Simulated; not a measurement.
The gradient vanishes at this geometry of C3H6Si3.

```xyz
12

Si     2.4144    -1.1000    -0.1346
C     -2.3598     1.0126     0.3113
Si     0.4602    -0.2353     0.0399
C     -1.5779     0.9838    -0.6473
Si    -1.3492     0.0882     1.5448
C     -0.4137     0.7134    -1.4410
H      3.2319    -1.0472    -1.3683
H      3.0392    -1.8077     1.0047
H     -0.9996     0.8991     2.7385
H     -1.9882    -1.1743     1.9948
H      0.1386     1.6036    -1.7451
H     -0.5960     0.0637    -2.2981
```
Charge 0, spin multiplicity 1.

Question: A frequency calculation with PBE0/def2-TZVP, restricted follows. What does it show?

Answer: First-order saddle, 49i cm⁻¹. Vibrational wavenumbers (cm⁻¹): 49i, 107, 109, 233, 320, 343 (the lowest ones). The lowest imaginary mode moves mainly Si3, Si1, H9, H10, C2. Stepping along it and relaxing lowers the energy by 0.012 eV: the bonds are kept (that point against this one: sorted bond angles differing by up to 9°; C–Si–Si–Si torsions 136° against 180°), and the point group is then C1 (minimum). Another start of this set ends 0.89 eV lower than the final point (bonds 1 C–C, 3 C–H, 5 C–Si, 3 H–Si, 1 Si–Si; Cs).
